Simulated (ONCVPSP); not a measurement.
# u(r) = r·R(r): atom against pseudo-atom (nobelium)

Columns: radius, all-electron u(r) and pseudo u(r) of the 6d shell (level -1.40 eV) of nobelium in the configuration [Xe] 4f14 5d10 5f13 6s2 6p6 6d1 7s2; PBE, scalar-relativistic, ONCV scheme, ONCVPSP 4.0.1.

| r (bohr) | all-electron | pseudo |
| --- | --- | --- |
| 0.158 | 0.0603 | 0.0015 |
| 0.315 | 0.0644 | 0.0111 |
| 0.473 | -0.1854 | 0.0355 |
| 0.630 | -0.2181 | 0.0776 |
| 0.788 | -0.0907 | 0.1372 |
| 0.945 | 0.0785 | 0.2094 |
| 1.102 | 0.2324 | 0.2880 |
| 1.260 | 0.3541 | 0.3662 |
| 1.418 | 0.4420 | 0.4364 |
| 1.575 | 0.5011 | 0.4933 |
| 1.732 | 0.5384 | 0.5348 |
| 1.890 | 0.5594 | 0.5608 |
| 2.047 | 0.5683 | 0.5729 |
| 2.205 | 0.5687 | 0.5742 |
| 2.362 | 0.5631 | 0.5677 |
| 2.520 | 0.5534 | 0.5564 |
| 2.678 | 0.5409 | 0.5424 |
| 2.835 | 0.5267 | 0.5272 |
| 2.992 | 0.5112 | 0.5113 |
| 3.150 | 0.4948 | 0.4948 |
| 3.308 | 0.4779 | 0.4779 |
| 3.465 | 0.4607 | 0.4607 |
| 3.622 | 0.4435 | 0.4435 |
| 3.780 | 0.4261 | 0.4261 |
| 3.938 | 0.4088 | 0.4088 |
| 4.095 | 0.3917 | 0.3917 |

Problem. How many radial nodes do the two functions have?

Solution. The all-electron 6d function has n − l − 1 = 3 (the table is too coarse to show those close to the nucleus); the pseudo-wave has 0, since the states of the same l below it are removed with the core.

Problem. At about which radius was the pseudo-wave matched?

Solution. 3.15 bohr. The columns agree to 0.0005 from 2.99 bohr on; several derivatives are matched, so the curves merge somewhat inside the radius.

Problem. Where does each function peak?

Solution. Outermost all-electron maximum near 2.21 bohr, pseudo maximum near 2.21 bohr (to the table’s step).

Problem. Is the pseudo-wave norm-conserving?

Solution. Yes: the ONCV scheme keeps the norm inside the radius equal to the all-electron one, which fixes the energy derivative of the logarithmic derivative at the level.

Time and hardware: the ONCVPSP run behind this took 4.9 s (wall time) on one thread (processor not recorded).
